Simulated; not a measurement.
```yaml
crystal:
  periodic: [false, false, false]
  atoms:
    - {symbol: C, position_ang: [-0.936723, 1.572857, -0.768968]}
    - {symbol: Ga, position_ang: [-0.435141, -0.284737, -0.397066]}
    - {symbol: Si, position_ang: [1.255844, -1.210218, 1.048325]}
    - {symbol: Cl, position_ang: [-1.602155, -1.764733, -1.471944]}
    - {symbol: H, position_ang: [-0.084693, 2.113824, -1.188543]}
    - {symbol: H, position_ang: [-1.222112, 2.078123, 0.157094]}
    - {symbol: H, position_ang: [-1.768376, 1.614445, -1.471884]}
    - {symbol: H, position_ang: [1.266356, -2.694447, 1.000345]}
    - {symbol: H, position_ang: [1.012962, -0.772991, 2.451567]}
    - {symbol: H, position_ang: [2.597037, -0.703323, 0.643974]}
basis:
  gaussian: {orbitals: def2-mTZVP, fitting: {mean_field: def2-universal-jkfit}}
hamiltonian: {xc: {name: BLYP}}
scf: {lower_state_search: light}
output: {forces: true}
```

```sh
$ dft run in.yaml --threads 4 --pin off --events-out ev --progress --plain --max-ram 10444MiB
```

Shortened log:

```
Functional definition: BLYP
705 factors; integrals over basis functions are off by at most 6.3e-1 eV
mean field evaluation 1: about -73903.7055 eV, gradient 7.8e1 eV
mean field evaluation 2: about -73878.1261 eV, gradient 1.2e2 eV
mean field evaluation 4: about -73915.9732 eV, gradient 7.5e0 eV
mean field evaluation 8: about -73916.1468 eV, gradient 1.2e-1 eV
mean field evaluation 16: about -73916.1468 eV, gradient 4.2e-5 eV
mean field -73916.14682824 eV, -2716.3682937741 hartree, gradient 4.2e-5 eV, S^2 0.000000; 0 other end points of the search recorded, 0 dependent functions left out
reference -73916.14725092 eV, -2716.3683093074 hartree; 37, 37 occupied and 80, 80 virtual orbitals, 705 factors
Total energy: -73916.14725092 eV, -2716.3683093074 hartree
Atom 0 at    -0.936723     1.572857    -0.768968 Å, force    -0.085117     0.275103    -0.065134 eV/Å
Atom 1 at    -0.435141    -0.284737    -0.397066 Å, force     0.349286     0.065402     0.308604 eV/Å
Atom 2 at     1.255844    -1.210218     1.048325 Å, force     0.079189    -0.061130     0.066852 eV/Å
Atom 3 at    -1.602155    -1.764733    -1.471944 Å, force    -0.412762    -0.514914    -0.380029 eV/Å
Atom 4 at    -0.084693     2.113824    -1.188543 Å, force     0.129992     0.122754    -0.081103 eV/Å
Atom 5 at    -1.222112     2.078123     0.157094 Å, force    -0.061826     0.116942     0.145714 eV/Å
Atom 6 at    -1.768376     1.614445    -1.471884 Å, force    -0.138577     0.053573    -0.115306 eV/Å
Atom 7 at     1.266356    -2.694447     1.000345 Å, force     0.026621    -0.105147     0.019284 eV/Å
Atom 8 at     1.012962    -0.772991     2.451567 Å, force     0.002715     0.021272     0.112206 eV/Å
Atom 9 at     2.597037    -0.703323     0.643974 Å, force     0.110478     0.026145    -0.011088 eV/Å
Dipole moment:     0.200804     0.415567     0.190323 e Å
```

It took 0.7 s on 4 threads of an INTEL XEON PLATINUM 8581C on a shared host, with 0.49 GiB of host memory at the peak.

Hardware used for the timed run behind this: 4 threads of Intel Xeon Platinum 8581C. The machine was shared with other jobs. The program was a development build.
